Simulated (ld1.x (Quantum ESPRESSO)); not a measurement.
## PBEsol RRKJ dataset for La, scalar-relativistic all-electron reference.

ld1.x (Quantum ESPRESSO) 7.5 was run on this input:

```
&input
   title='La', zed=57., rel=1, dft='PBESOL', iswitch=3,
   config='[Xe] 4f0 5d1 6s2 6p0',
   nld=4, rlderiv=4.40, eminld=-5.0, emaxld=5.0, deld=0.02
 /
 &inputp
   pseudotype=2, tm=.false., rho0=0.001, lloc=0,
   nlcc=.false.,
   file_pseudopw='La.UPF', file_wfcaegen='ae.wfc', file_wfcncgen='nc.wfc', file_beta='beta', file_chi='chi'
 /
4
5P  2  1   6.00   0.00  1.90  1.90  0.0
5D  3  2   1.00   0.00  4.05  4.05  0.0
4F  4  3   0.00   0.00  1.80  1.80  0.0
5S  1  0   2.00   0.00  2.35  2.35  0.0
 &test
   configts(1)='4f0 5s2 5p6 5d1 6s2 6p0'
 /
```

Command:

```bash
ld1.x < La.in > La.out
```

The program printed (shortened: banner, matrices, multipoles, cross overlaps and the repeated all-electron block are left out):

```
[... start of the log left out ...]
     Exc  =    -399.573574 Ry,    -199.786787 Ha,   -5436.475427 eV

     normalization and overlap integrals

     s(1S/1S) =  1.000000  <r> =   0.0251  <r2> =    0.0009  r(max) =   0.0161
     s(2S/2S) =  1.000000  <r> =   0.1075  <r2> =    0.0136  r(max) =   0.0914
     s(2P/2P) =  1.000000  <r> =   0.0943  <r2> =    0.0108  r(max) =   0.0729
     s(3S/3S) =  1.000000  <r> =   0.2853  <r2> =    0.0930  r(max) =   0.2610
     s(3P/3P) =  1.000000  <r> =   0.2833  <r2> =    0.0930  r(max) =   0.2546
     s(4S/4S) =  1.000000  <r> =   0.6544  <r2> =    0.4830  r(max) =   0.6108
     s(4P/4P) =  1.000000  <r> =   0.6933  <r2> =    0.5464  r(max) =   0.6341
     s(3D/3D) =  1.000000  <r> =   0.2600  <r2> =    0.0798  r(max) =   0.2111
     s(5S/5S) =  1.000000  <r> =   1.5559  <r2> =    2.7192  r(max) =   1.4112
     s(5P/5P) =  1.000000  <r> =   1.8038  <r2> =    3.6879  r(max) =   1.5792
     s(4D/4D) =  1.000000  <r> =   0.7679  <r2> =    0.6838  r(max) =   0.6750
     s(4F/4F) =  1.000000  <r> =   1.1800  <r2> =    1.8728  r(max) =   0.7460
     s(5D/5D) =  1.000000  <r> =   2.9998  <r2> =   10.8431  r(max) =   2.2132
     s(6S/6S) =  1.000000  <r> =   4.3979  <r2> =   21.8586  r(max) =   3.7884
     s(6P/6P) =  1.000000  <r> =   5.9146  <r2> =   40.0652  r(max) =   4.9256

     ------------------------ End of All-electron run ------------------------

     --------------------- Generating NC pseudopotential ---------------------

      Generating local pot.: lloc=0, matching radius rcloc =   2.3500

      Wfc   5P  rcut= 1.881  Estimated cut-off energy=       50.08 Ry
     l=   1 Node at 0.33940837
      This function has    1 nodes for 0 < r <    1.881

 %%%%%%%%%%%%%%%%%%%%%%%%%%%%%%%%%%%%%%%%%%%%%%%%%%%%%%%%%%%%%%%%%%%%%%%%%%%%%%
     Error in routine compute_phi (1):
     phi has nodes before r_c
 %%%%%%%%%%%%%%%%%%%%%%%%%%%%%%%%%%%%%%%%%%%%%%%%%%%%%%%%%%%%%%%%%%%%%%%%%%%%%%

     stopping ...
```

The run stopped because the RRKJ expansion in Bessel functions gave a pseudo-wave with a node inside its radius.

The run took about 0.13 s on one core of a shared server CPU.
